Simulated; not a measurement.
System: MgF₂, charge 0, triplet. This triplet is an excited state, 5.5 eV above the singlet at CCSD(T)/def2-QZVPP. MgF2 (parent SMILES [Mg]([F])[F], triplet).
B3LYP-D3(BJ)/def2-TZVP minimum from the program:
```
Mg
F 1 1.9225
F 1 1.9225 2 62.76
```
Charge 0, spin multiplicity 3.

Total energies in def2-TZVPP, 16 correlated electrons, 7 frozen orbitals. Open shells are spin-unrestricted; no spin-orbit coupling. Correlated methods leave the cores frozen. No relativity. The UHF reference of F2Mg (parent SMILES [F][Mg][F], triplet) is spin-contaminated (<S^2> up to 0.04 over the pure value in the sets run). The determinant of F2Mg (parent SMILES [F][Mg][F], triplet) is a saddle point of the SCF energy; a lower one exists, which strains HF and MP2. The spin of F2Mg (parent SMILES [F][Mg][F], triplet) was assumed, and the state is the lowest found for it at CCSD, though not at HF.

```tsv
method	program	energy (Eh)	minus CCSDT(Q) (mEh)
HF	unnamed code	-398.52825	541.44
MP2	unnamed code	-399.04402	25.67
CCSD	unnamed code	-399.05206	17.63
CCSD(T)	unnamed code	-399.06753	2.16
CCSDT(Q)	unnamed code	-399.06969	0.00
```

Rough core times of the program's runs on a shared machine: CCSD(T) 3 min, CCSDT(Q) 70 min.
